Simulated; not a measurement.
`FBOCF` + `[OH][Zr]([OH])([F])[SeH]` → `OBOCF` + `[OH][Zr]([F])([F])[SeH]`  (redistribution)

Program: an electronic-structure code. Geometries: PBE0-D4/def2-TZVP. ΔE: electronic, gas phase. CCSD(T)/CBS adds triple-zeta CCSD(T) − MP2 to the extrapolated MP2 energy (def2 sets, frozen cores). DFT in def2-TZVPP. def2 core potentials past Kr. For Se, Zr outer-core shells are correlated without core-valence functions, which leaves a few kJ/mol of doubt a bond. Scalar relativity is left out up to krypton. One conformer a species, not always the lowest.

`FBOCF`:

Cartesian coordinates in Å:
```
F 2.141 0.583 -1.248
B 1.203 0.441 -0.333
O 0.017 -0.069 -0.736
C -0.995 -0.305 0.180
F -0.917 -1.598 0.611
H 1.410 0.775 0.797
H -0.906 0.346 1.056
H -1.952 -0.173 -0.328
```

`[OH][Zr]([OH])([F])[SeH]`:

Cartesian coordinates in Å:
```
O 1.156 -1.032 0.783
Zr -0.302 0.066 0.237
O -0.023 1.924 0.525
F -1.858 -0.525 1.173
Se -0.636 -0.168 -2.336
H 1.984 -1.431 1.032
H 0.258 2.798 0.781
H -0.581 -1.633 -2.195
```

`OBOCF`:

```xyz
9

O    -0.859    0.648    2.021
B    -0.023    0.440    0.984
O    -0.435   -0.344   -0.061
C     0.359   -0.498   -1.179
F     0.023    0.448   -2.111
H    -1.714    0.224    1.901
H     1.069    0.926    1.002
H     0.161   -1.479   -1.614
H     1.419   -0.365   -0.942
```

`[OH][Zr]([F])([F])[SeH]`:

Cartesian coordinates in Å:
```
O 0.117 -0.167 -1.845
Zr 0.366 -0.139 0.030
F 0.723 -1.872 0.724
F 1.815 0.982 0.537
Se -1.854 0.775 1.000
H 0.113 -0.223 -2.797
H -1.280 0.644 2.351
```

| level | ΔE (kJ/mol) |
| --- | --- |
| PBE-D4 | -42.7 |
| B2PLYP | -36.0 |
| HF/def2-TZVPP | -29.5 |
| HF/CBS(def2) | -30.7 |

Task: What does CCSD(T)/CBS give? (Best estimate.)

Result: the program gave: -32.9 kJ/mol. The listed levels differ from it by -9.8, -3.1, 3.4, 2.2 kJ/mol.

Largest T1 diagnostic among the species: 0.016.

From PBE to PBE0 (25 % exact exchange), in def2-TZVPP and without D4, ΔE moves by +3.8 kJ/mol.

CCSD(T)/CBS has its own doubt, a few kJ/mol and more with outer-core shells, so smaller differences from it don't rank the levels.

Wall-clock times of runs on species here (7 to 9 atoms): PBE-D4/def2-TZVPP single point (4 runs), 2.4 to 5.5 s each on 2 to 4 threads; PBE0-D4/def2-TZVPP single point (4 runs), 2.7 to 7 s each on 2 to 4 threads; CCSD(T)/def2-TZVPP single point (4 runs), 12 s to 7.6 min each on 2 to 4 threads, plus one NVIDIA H100 GPU for one of the runs; PBE0-D4/def2-TZVP vibrational analysis (3 runs), 1.8 to 2.9 min each on 2 to 4 threads. They ran on various AMD EPYC and Arm Neoverse processors. The hosts and some GPUs were shared with other jobs. The program was a development build.
